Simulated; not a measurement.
Results of a calculation; reference values are marked as such.
Fr77+, configuration [Ne] (the NIST ground configuration).

Level of theory: non-relativistic Kohn-Sham, LDA (Slater exchange, Perdew-Wang correlation), spin-polarised, spherical densities, point nucleus; relativity is left out, which matters for an element this heavy (a radial shooting solver on a logarithmic mesh with Libxc functionals).

Energy parts (eV):
| part | energy |
|---|---|
| total | -391302.70 |
| kinetic | 391270.66 |
| electron-nucleus | -802764.27 |
| Hartree | 23904.36 |
| exchange-correlation | -3713.45 |

Orbitals (lengths in bohr, moments of r in powers of bohr; r(max) is where P^2 peaks; r(90%) holds 90 % of the orbital's charge):
| orbital | occ. | eigenvalue (eV) | r(90%) | <r> | r(max) |
|---|---|---|---|---|---|
| 1s | 2 | -96723.34 | 0.0309 | 0.01738 | 0.01155 |
| 2s | 2 | -22208.95 | 0.110 | 0.07178 | 0.06206 |
| 2p | 6 | -21793.48 | 0.0972 | 0.06049 | 0.04798 |

The highest occupied level is 2p at -21793 eV. Summed over all electrons, <r^2> = 0.03930 bohr^2, which gives a Langevin (diamagnetic) susceptibility term of -0.0311 x 10^-6 cm^3/mol. The electron density at the nucleus is 4.616e+05 e/bohr^3. Virial ratio -V/T = 2.00008.

Timing: the calculation behind this took 0.05 s on one thread (processor not recorded).
